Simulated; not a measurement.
Program: an electronic-structure code.

The input (input.yaml):

```yaml
crystal:
  periodic: [false, false, false]
  atoms:
    - { symbol: C, position_ang: [0.696215, -0.850683, 0.939748] }
    - { symbol: C, position_ang: [-0.22334, -0.732977, -0.249914] }
    - { symbol: O, position_ang: [-0.715172, -1.67249, -0.820038] }
    - { symbol: C, position_ang: [-0.504944, 0.703319, -0.707437] }
    - { symbol: "N", position_ang: [0.013005, 1.685393, -0.122007] }
    - { symbol: Br, position_ang: [-1.701999, 0.817902, -2.225043] }
    - { symbol: H, position_ang: [0.844591, -1.912068, 1.174094] }
    - { symbol: H, position_ang: [0.265507, -0.32112, 1.803466] }
    - { symbol: H, position_ang: [1.65844, -0.360969, 0.72677] }
    - { symbol: H, position_ang: [-0.249303, 2.592492, -0.516738] }
magnetization:
  spin_polarized: true
  initial_magnetization: 1
basis:
  gaussian: { orbitals: def2-SVP }
hamiltonian:
  xc: b3lyp
  dispersion: d4
neb:
  order_check: false
  images: 8
  f_tol: 0.05
  max_iterations: 8
  climbing: false
  final_atoms:
    - { symbol: C, position_ang: [0.75124637, -0.84593109, 0.90169956] }
    - { symbol: C, position_ang: [-0.05822651, -0.71803579, -0.36430015] }
    - { symbol: O, position_ang: [-0.31150574, -1.63606765, -1.10099837] }
    - { symbol: C, position_ang: [-0.5597185, 0.69882371, -0.66903534] }
    - { symbol: "N", position_ang: [-0.29600539, 1.66035994, 0.09382038] }
    - { symbol: Br, position_ang: [-1.60224544, 0.82308123, -2.29594385] }
    - { symbol: H, position_ang: [0.15173458, -0.52519206, 1.76738724] }
    - { symbol: H, position_ang: [1.62287688, -0.17515317, 0.86498829] }
    - { symbol: H, position_ang: [1.06956875, -1.88909507, 1.01917865] }
    - { symbol: H, position_ang: [-0.684725, 2.55600896, -0.21389539] }
  initial_path:
    images:
      - { positions_ang: [[0.696215, -0.850683, 0.939748], [-0.22334, -0.732977, -0.249914], [-0.715172, -1.67249, -0.820038], [-0.504944, 0.703319, -0.707437], [0.013005, 1.685393, -0.122007], [-1.701999, 0.817902, -2.225043], [0.844591, -1.912068, 1.174094], [0.265507, -0.32112, 1.803466], [1.65844, -0.360969, 0.72677], [-0.249303, 2.592492, -0.516738]] }
      - { positions_ang: [[0.70399428, -0.86127817, 0.94617473], [-0.18736243, -0.73068158, -0.27101059], [-0.62102683, -1.66820009, -0.88845859], [-0.50116419, 0.69927987, -0.70316155], [-0.0297949, 1.68907236, -0.10426236], [-1.71818858, 0.84814679, -2.20378712], [0.70391487, -1.82514846, 1.27457781], [0.39652904, -0.22266165, 1.71302722], [1.67409141, -0.55685696, 0.73440791], [-0.33799268, 2.57712688, -0.49460646]] }
      - { positions_ang: [[0.71177357, -0.87187335, 0.95260146], [-0.15138485, -0.72838616, -0.29210717], [-0.52688166, -1.66391018, -0.95687918], [-0.49738438, 0.69524075, -0.6988861], [-0.07259481, 1.69275172, -0.08651772], [-1.73437815, 0.87839159, -2.18253125], [0.56323873, -1.73822891, 1.37506163], [0.52755109, -0.12420329, 1.62258844], [1.68974282, -0.75274492, 0.74204581], [-0.42668235, 2.56176175, -0.47247492]] }
      - { positions_ang: [[0.71955285, -0.88246852, 0.95902819], [-0.11540728, -0.72609073, -0.31320376], [-0.43273649, -1.65962027, -1.02529976], [-0.49360456, 0.69120162, -0.69461065], [-0.11539471, 1.69643108, -0.06877309], [-1.75056773, 0.90863638, -2.16127537], [0.4225626, -1.65130937, 1.47554544], [0.65857313, -0.02574494, 1.53214966], [1.70539423, -0.94863288, 0.74968372], [-0.51537203, 2.54639663, -0.45034339]] }
      - { positions_ang: [[0.72733213, -0.89306369, 0.96545492], [-0.0794297, -0.72379531, -0.33430034], [-0.33859133, -1.65533036, -1.09372035], [-0.48982475, 0.6871625, -0.6903352], [-0.15819462, 1.70011044, -0.05102845], [-1.7667573, 0.93888117, -2.1400195], [0.28188646, -1.56438983, 1.57602925], [0.78959518, 0.07271341, 1.44171088], [1.72104564, -1.14452084, 0.75732162], [-0.60406171, 2.53103151, -0.42821185]] }
      - { positions_ang: [[0.73344673, -0.8925357, 0.96122732], [-0.06108376, -0.72213518, -0.34700992], [-0.29373952, -1.65128343, -1.12493817], [-0.49591081, 0.68666302, -0.68606835], [-0.19252911, 1.69732899, -0.02704763], [-1.75567357, 0.93945664, -2.14789737], [0.20490242, -1.4102925, 1.64195073], [0.94041405, 0.08893195, 1.33743558], [1.6556155, -1.31431262, 0.78981147], [-0.65244193, 2.52697784, -0.39456267]] }
      - { positions_ang: [[0.73789664, -0.88088455, 0.94634538], [-0.06036945, -0.72111033, -0.35133247], [-0.29818108, -1.64747949, -1.11895322], [-0.51186273, 0.68970319, -0.6818101], [-0.21839818, 1.68808672, 0.00316937], [-1.71731654, 0.91036279, -2.18490899], [0.19161046, -1.18901739, 1.67330985], [1.11102976, 0.02291067, 1.21932376], [1.50910381, -1.45800824, 0.84715326], [-0.6605127, 2.53423562, -0.34939585]] }
      - { positions_ang: [[0.74234655, -0.8692334, 0.93146344], [-0.05965513, -0.72008548, -0.35565503], [-0.30262263, -1.64367554, -1.11296827], [-0.52781466, 0.69274336, -0.67755184], [-0.24426725, 1.67884446, 0.03338637], [-1.67895951, 0.88126893, -2.22192061], [0.1783185, -0.96774228, 1.70466898], [1.28164547, -0.04311061, 1.10121194], [1.36259213, -1.60170385, 0.90449506], [-0.66858346, 2.5414934, -0.30422903]] }
      - { positions_ang: [[0.74679646, -0.85758225, 0.9165815], [-0.05894082, -0.71906064, -0.35997759], [-0.30706419, -1.6398716, -1.10698332], [-0.54376658, 0.69578353, -0.67329359], [-0.27013632, 1.6696022, 0.06360337], [-1.64060247, 0.85217508, -2.25893223], [0.16502654, -0.74646717, 1.73602811], [1.45226118, -0.10913189, 0.98310011], [1.21608044, -1.74539946, 0.96183685], [-0.67665423, 2.54875118, -0.25906221]] }
      - { positions_ang: [[0.75124637, -0.84593109, 0.90169956], [-0.05822651, -0.71803579, -0.36430015], [-0.31150574, -1.63606765, -1.10099837], [-0.5597185, 0.69882371, -0.66903534], [-0.29600539, 1.66035994, 0.09382038], [-1.60224544, 0.82308123, -2.29594385], [0.15173458, -0.52519206, 1.76738724], [1.62287688, -0.17515317, 0.86498829], [1.06956875, -1.88909507, 1.01917865], [-0.684725, 2.55600896, -0.21389539]] }
```

Run as:

```bash
$ dft run input.yaml --threads 2 --pin off --max-ram 3072MiB --backend cpu --events-out ev --progress --plain --runs-dir out
```

**Question.** What does the program answer?

**Answer.** The input was rejected before any iteration.

```
Error: a molecule whose nuclei and cores have a total charge of 72 cannot have a net charge of 0 together with 1 unpaired electrons
```

The B3LYP-D4/def2-SVP path search behind this (10 atoms in its input) lasted 0.05 s of wall time on 2 threads of Arm Neoverse N1. The host was shared, and the program was a development build.
